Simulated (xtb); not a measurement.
xtb input (GFN1-xTB):

```bash
xtb mol.xyz --gfn 1 --sp --chrg -1 --uhf 1
```
mol.xyz:
```
3

Mg    -0.20932337     0.84865598    -0.01045506
Cl     1.50564249     0.03693933    -1.35054353
Cl    -1.35788482    -0.63599061     1.35792357
```

End of the output:

```
         :::::::::::::::::::::::::::::::::::::::::::::::::::::
         ::                     SUMMARY                     ::
         :::::::::::::::::::::::::::::::::::::::::::::::::::::
         :: total energy              -9.559631322174 Eh    ::
         :: gradient norm              0.030888358101 Eh/a0 ::
         :: HOMO-LUMO gap              6.402600267308 eV    ::
         ::.................................................::
         :: SCC energy                -9.563475061042 Eh    ::
         :: -> electrostatic           0.090760037827 Eh    ::
         :: repulsion energy           0.004743537316 Eh    ::
         :: dispersion energy         -0.000899798448 Eh    ::
         :: halogen bond corr.         0.000000000000 Eh    ::
         :: add. restraining           0.000000000000 Eh    ::
         :: total charge              -1.000000000000 e     ::
         :::::::::::::::::::::::::::::::::::::::::::::::::::::

           -------------------------------------------------
          |                Property Printout                |
           -------------------------------------------------

    * Orbital Energies and Occupations

         #    Occupation            Energy/Eh            Energy/eV
      -------------------------------------------------------------
         1        2.0000           -0.7114693             -19.3601
         2        2.0000           -0.7036872             -19.1483
         3        2.0000           -0.3368737              -9.1668
         4        2.0000           -0.3224414              -8.7741
         5        2.0000           -0.3200492              -8.7090
         6        2.0000           -0.3189592              -8.6793
         7        2.0000           -0.3140269              -8.5451
         8        2.0000           -0.3125367              -8.5046
         9        1.0000           -0.1783203              -4.8523 (HOMO)
        10                          0.0569709               1.5503 (LUMO)
        11                          0.1385897               3.7712
        12                          0.1600279               4.3546
        13                          0.1615264               4.3954
        14                          0.1615573               4.3962
        15                          0.1616711               4.3993
        16                          0.1617597               4.4017
        17                          0.1619241               4.4062
        18                          0.1624694               4.4210
Note: The following floating-point exceptions are signalling: IEEE_DENORMAL
normal termination of xtb
        19                          0.1695380               4.6134
        20                          0.1727653               4.7012
       ...                                ...                  ...
        22                          0.3544316               9.6446
      -------------------------------------------------------------
                  HL-Gap            0.2352912 Eh            6.4026 eV
             Fermi-level           -0.1530516 Eh           -4.1647 eV

  Mulliken/CM5 charges         n(s)   n(p)   n(d)
     1Mg    0.34242  0.44988   1.176  0.481  0.000
     2Cl   -0.67121 -0.72494   1.912  5.760 -0.001
     3Cl   -0.67121 -0.72494   1.912  5.760 -0.001

Wiberg/Mayer (AO) data.
largest (>0.10) Wiberg bond orders for each atom

 ---------------------------------------------------------------------------
     #   Z sym  total        # sym  WBO       # sym  WBO       # sym  WBO
 ---------------------------------------------------------------------------
     1  12 Mg   1.147 --     2 Cl   0.573     3 Cl   0.573
     2  17 Cl   0.602 --     1 Mg   0.573
     3  17 Cl   0.602 --     1 Mg   0.573
 ---------------------------------------------------------------------------

Topologies differ in total number of bonds
Writing topology from bond orders to xtbtopo.mol

 dipole moment from electron density (au)
     X       Y       Z
  -0.2941   1.1924  -0.0147  total (Debye):    3.122

           -------------------------------------------------
          | TOTAL ENERGY               -9.559631322174 Eh   |
          | GRADIENT NORM               0.030888358101 Eh/α |
          | HOMO-LUMO GAP               6.402600267308 eV   |
           -------------------------------------------------

------------------------------------------------------------------------
------------------------------------------------------------------------
 total:
 SCF:
```
